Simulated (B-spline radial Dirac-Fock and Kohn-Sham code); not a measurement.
## Compton profile of Fl

System: neutral flerovium in the configuration [Rn] 5f14 6d10 7s2 7p2 (predicted ground configuration).

Level of theory: the impulse approximation on Dirac-Fock densities; a B-spline atomic structure program. pz is in atomic units of momentum; subshell profiles are per electron, for a selection of subshells; open shells are spread over both j values by their weights.

| pz | J total | J 4f7/2 | J 5d5/2 | J 7p3/2 |
| --- | --- | --- | --- | --- |
| 0 | 13.41 | 0.0331 | 0.0944 | 1.02 |
| 0.1 | 13.33 | 0.0331 | 0.0944 | 1.02 |
| 0.2 | 13.04 | 0.0331 | 0.0944 | 0.958 |
| 0.3 | 12.52 | 0.0331 | 0.0944 | 0.804 |
| 0.4 | 11.87 | 0.0331 | 0.0944 | 0.592 |
| 0.5 | 11.21 | 0.0331 | 0.0944 | 0.390 |
| 0.6 | 10.65 | 0.0331 | 0.0944 | 0.235 |
| 0.8 | 9.805 | 0.0331 | 0.0944 | 0.0735 |
| 1 | 9.198 | 0.0331 | 0.0943 | 0.0248 |
| 1.2 | 8.642 | 0.0331 | 0.0942 | 0.0152 |
| 1.4 | 8.062 | 0.0331 | 0.0941 | 0.0145 |
| 1.6 | 7.467 | 0.0331 | 0.0938 | 0.0140 |
| 1.8 | 6.891 | 0.0331 | 0.0932 | 0.0123 |
| 2 | 6.367 | 0.0331 | 0.0924 | 0.00986 |
| 2.5 | 5.371 | 0.0331 | 0.0888 | 0.00435 |
| 3 | 4.752 | 0.0331 | 0.0823 | 0.00177 |
| 4 | 3.925 | 0.0331 | 0.0619 | 0.00109 |
| 5 | 3.157 | 0.0329 | 0.0386 | 0.000856 |
| 7 | 2.040 | 0.0318 | 0.0106 | 0.000194 |
| 10 | 1.349 | 0.0269 | 0.00543 | 0.000123 |
| 15 | 0.7513 | 0.0143 | 0.00244 | 2.24e-05 |
| 20 | 0.4440 | 0.00586 | 0.000589 | 1.57e-05 |
| 30 | 0.1879 | 0.000803 | 0.000413 | 3.61e-06 |
| 40 | 0.09456 | 0.000119 | 0.000193 | 1.18e-06 |
| 60 | 0.03266 | 4.41e-06 | 2.44e-05 | < 1e-6 |
| 100 | 0.008583 | < 1e-6 | < 1e-6 | < 1e-6 |

J(0) = 13.41. The 7s1/2 subshell gives the largest part, 13 %.

Mean momentum ⟨p⟩ by subshell (a.u.): 1s1/2 185, 2s1/2 65.1, 2p1/2 82.9, 2p3/2 53.5, 3s1/2 30.0, 3p1/2 35.7, 3p3/2 27.0, 3d3/2 32.4, 3d5/2 30.5, 4s1/2 16.1, 4p1/2 18.2, 4p3/2 14.8, 4d3/2 16.8, 4d5/2 16.0, 4f5/2 17.9, 4f7/2 17.5, 5s1/2 8.70, 5p1/2 9.47, 5p3/2 7.84, 5d3/2 8.31, 5d5/2 7.93, 5f5/2 7.72, 5f7/2 7.53, 6s1/2 4.19, 6p1/2 4.35, 6p3/2 3.35, 6d3/2 2.98, 6d5/2 2.73, 7s1/2 1.41, 7p1/2 1.24, 7p3/2 0.769.

Values without a named source are computed, but for edge energies of neutral atoms, which are taken from tables.
